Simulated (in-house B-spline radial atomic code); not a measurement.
Successive ionisation energies of plutonium; each step leads to the configuration of the next row (after the last: [Kr] 4d10 4f7). NIST's values go from ground level to ground level; the uncertainty of those that are theory runs from under 0.1 % in few-electron ions to several per cent in heavy many-electron ones. Computed with an all-electron radial atomic-structure program (B-spline basis): non-relativistic Hartree-Fock, average of the configuration, point nuclei.

This level leaves out relativity, spin-orbit splitting included, which matters for heavy ions.

```tsv
ion	configuration	ionisation energy (eV)	tabulated value (eV)	tabulated kind	computed minus tabulated (eV)	highest orbital	largest mean radius (bohr)
Pu29+	[Kr] 4d10 4f14 5s2 5p3	896.2	930	tabulated theory	-33.8	5p	0.68017
Pu30+	[Kr] 4d10 4f14 5s2 5p2	?	?	tabulated theory	?	?	?
Pu31+	[Kr] 4d10 4f14 5s2 5p1	963.9	1070	tabulated theory	-106.1	5p	0.67162
Pu32+	[Kr] 4d10 4f14 5s2	1050.9	1180	tabulated theory	-129.1	5s	0.65655
Pu33+	[Kr] 4d10 4f14 5s1	?	?	tabulated theory	?	?	?
Pu34+	[Kr] 4d10 4f14	1463.0	1340	tabulated theory	123.0	4f	0.3494
Pu35+	[Kr] 4d10 4f13	?	?	tabulated theory	?	?	?
Pu36+	[Kr] 4d10 4f12	1598.1	1500	tabulated theory	98.1	4f	0.34643
Pu37+	[Kr] 4d10 4f11	1667.2	1580	tabulated theory	87.2	4f	0.34493
Pu38+	[Kr] 4d10 4f10	1737.4	1660	tabulated theory	77.4	4f	0.34342
Pu39+	[Kr] 4d10 4f9	1808.6	1740	tabulated theory	68.6	4f	0.34191
Pu40+	[Kr] 4d10 4f8	1880.8	1820	tabulated theory	60.8	4f	0.3404
```

Q: Fill in the row of Pu30+.

A: ionisation energy (eV): 929.9; tabulated value (eV): 1030; computed minus tabulated (eV): -100.1; highest orbital: 5p; largest mean radius (bohr): 0.67586.

Q: Fill in the row of Pu33+.

A: ionisation energy (eV): 1087.6; tabulated value (eV): 1220; computed minus tabulated (eV): -132.4; highest orbital: 5s; largest mean radius (bohr): 0.65239.

Q: Fill in the row of Pu35+.

A: ionisation energy (eV): 1530.0; tabulated value (eV): 1420; computed minus tabulated (eV): 110.0; highest orbital: 4f; largest mean radius (bohr): 0.34792.

Timing: 13 timed runs behind this took 0.05 to 0.18 s of wall time each (median 0.09 s), on one thread (processor not recorded).
